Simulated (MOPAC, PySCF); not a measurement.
Constitutional and geometric isomers with formula C3H5N. Isolated molecules, 0 K electronic values unless said otherwise. One relaxed conformer stands for each flexible species; it need not be the lowest. Strings in code marks are SMILES.

Quantity: electronic energy of isomers of C3H5N relative to `CCC#N`, in kJ/mol. Semi-empirical values (MOPAC) are differences of heats of formation.

Level 1: B3LYP/3-21G // B3LYP-D3(BJ)/def2-TZVP (PySCF)
Level 2: PBE/6-31G* // B3LYP-D3(BJ)/def2-TZVP (PySCF)
Level 3: HF/3-21G // B3LYP-D3(BJ)/def2-TZVP (PySCF)
Level 4: PM6 // B3LYP-D3(BJ)/def2-TZVP (MOPAC)

| species | level 2 | level 3 | level 4 |
|---|---|---|---|
| `C#CCN` | 197.2 | 202.7 | 155.1 |
| `CC#CN` | 164.7 | 166.4 | 132.0 |
| `C=C=CN` | 153.6 | 203.0 | 114.7 |
| `C=CN=C` (C–C–N–C torsion 180°) | 100.2 | 165.4 | 120.3 |
| `NC1=CC1` | 206.4 | 306.4 | 198.3 |
| `CC=C=N` | 95.0 | 152.7 | 80.7 |
| `C1=CNC1` | 155.7 | 260.6 | 138.7 |
| `[H]/N=C\C=C` (C–C–C–N torsion 180°) | 83.8 | 145.3 | 97.1 |

### Question
What does level 1 give for each, and how far do the other levels lie from it on average?

### Answer

- `C#CCN`: 212.6
- `CC#CN`: 164.5
- `C=C=CN`: 182.7
- `C=CN=C` (C–C–N–C torsion 180°): 140.0
- `NC1=CC1`: 270.1
- `CC=C=N`: 122.2
- `C1=CNC1`: 226.2
- `[H]/N=C\C=C` (C–C–C–N torsion 180°): 125.2
Mean absolute difference from level 1, which has limits of its own, over these rows (drawn at random from the members that have all these levels): level 2 35.90 kJ/mol, level 3 22.35 kJ/mol, level 4 50.8 kJ/mol.
